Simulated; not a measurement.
A set of 12 reactions (substitution), with CCSD(T)/CBS values in kJ/mol:

```
                                                          reaction     ΔE
             `OC1C[SiH2][SiH2]1` + H–F → `FC1C[SiH2][SiH2]1` + H₂O    0.7
        `CN1CB[SiH2]1` + `[MgH][SH]` → `C[S][MgH]` + `B1CN[SiH2]1`   10.7
                `N=[C](N)[InH2]` + H₂Se → `N=C(N)[SeH]` + `[InH3]`   16.3
                      `C=CC(=C)CF` + H₂Te → `C=CC(=C)[TeH]` + `CF`    5.6
         `CBCOC` + `F[SiH]([SiH3])S` → `CS[SiH](F)[SiH3]` + `BCOC`   68.2
                               `OC1=NCC1` + NH₃ → `NC1=NCC1` + H₂O   -8.0
                   `N#COCF` + `CN[SiH3]` → `CN([SiH3])CF` + `N#CO`  -33.9
      `BS[SiH2]C` + `[OH][InH][Br]` → `C[O][InH][Br]` + `BS[SiH3]`  101.5
                 `CC(=O)C(C)C(C)=O` + NH₃ → `CC(N)=O` + `CCC(C)=O`  -37.2
                  `CB(Cl)Cl` + `[OH][GeH]` → `C[O][GeH]` + `ClBCl`  106.0
`CCB(O)OC` + `[OH][Al]([Cl])[Cl]` → `CC[O][Al]([Cl])[Cl]` + `COBO`   82.3
                     `CCOC(=O)C(C)CC` + H–F → `CCC(C)F` + `CCOC=O`   57.2
```

Calculated with an electronic-structure code (gas phase, PBE0-D4/def2-TZVP geometries, no zero-point term in ΔE). CCSD(T)/CBS is the MP2 limit (def2-TZVPP, def2-QZVPP) plus CCSD(T) − MP2 in def2-TZVPP, frozen cores. This one scheme is used for every species. Functionals use def2-TZVPP. B3LYP here is the variant with VWN-RPA as its local correlation; programs differ in this. Elements past krypton have def2 core potentials. For Br, Ge, In, Mg, Se, Te outer-core shells are correlated without core-valence functions, which leaves a few kJ/mol of doubt a bond. Scalar relativity is left out up to krypton. One conformer a species, not always the lowest.

Task: Give the mean, mean absolute and largest difference (level minus CCSD(T)/CBS, kJ/mol) for: PBE-D4, PBE0-D4, ωB97X-V, ωB97M-V, B2PLYP, PBE, r2SCAN, PBE0, B3LYP, HF/def2-TZVPP, MP2/def2-TZVPP, SCS-MP2/def2-TZVPP, CCSD/def2-TZVPP, HF/CBS(def2). (Estimate.)

Result: The calculation gave: 
```
             level  mean  mean absolute  largest
            PBE-D4  -3.6            5.4    -14.9
           PBE0-D4  -1.9            4.4    -13.8
           ωB97X-V  -2.8            6.7    -14.5
           ωB97M-V  -1.0            4.7     12.6
            B2PLYP  -4.0            6.8    -19.1
               PBE  -4.9            7.8    -25.7
            r2SCAN  -2.6            7.1    -20.4
              PBE0  -3.1            6.6    -21.9
             B3LYP  -6.7           11.0    -32.7
     HF/def2-TZVPP  -6.7           14.9    -31.7
    MP2/def2-TZVPP   1.2            3.7      8.7
SCS-MP2/def2-TZVPP  -1.7            3.1     -6.9
   CCSD/def2-TZVPP  -0.1            4.1      9.7
      HF/CBS(def2)  -6.8           14.7    -31.5
```

The largest T1 diagnostic in the set is 0.016, for `C[O][GeH]` (customary mark 0.02).

CCSD(T)/CBS is a level of theory with its own doubt, and the functionals carry their triple-zeta basis error, so these figures describe this set and don't rank the functionals.

Wall times of runs on species here (2 to 23 atoms): PBE-D4/def2-TZVPP single point (45 runs), 0.2 to 13 s each on 2 to 5 threads, plus one NVIDIA H100 GPU for 3 of the runs; B97M-V/def2-TZVPP single point (34 runs), 0.45 to 13 s each on 2 to 5 threads, plus one NVIDIA H100 GPU for one of the runs; wB97M-V/def2-TZVPP single point (45 runs), 0.55 to 22 s each on 2 to 5 threads, plus one NVIDIA H100 GPU for 3 of the runs; CCSD(T)/def2-QZVPP single point (13 runs), 0.75 to 33 s each on 2 threads, plus one NVIDIA H100 GPU for 5 of the runs; MP2/def2-QZVPP single point (32 runs), 6 to 43 s each on 2 to 5 threads, plus one NVIDIA H100 GPU for 3 of the runs; PBE0-D4/def2-TZVP vibrational analysis (33 runs), 0.8 s to 5.2 min each on 2 to 4 threads. They ran on various AMD EPYC, Arm Neoverse and Intel Xeon processors (where recorded). Some hosts and some GPUs were shared with other jobs. The program was a development build.
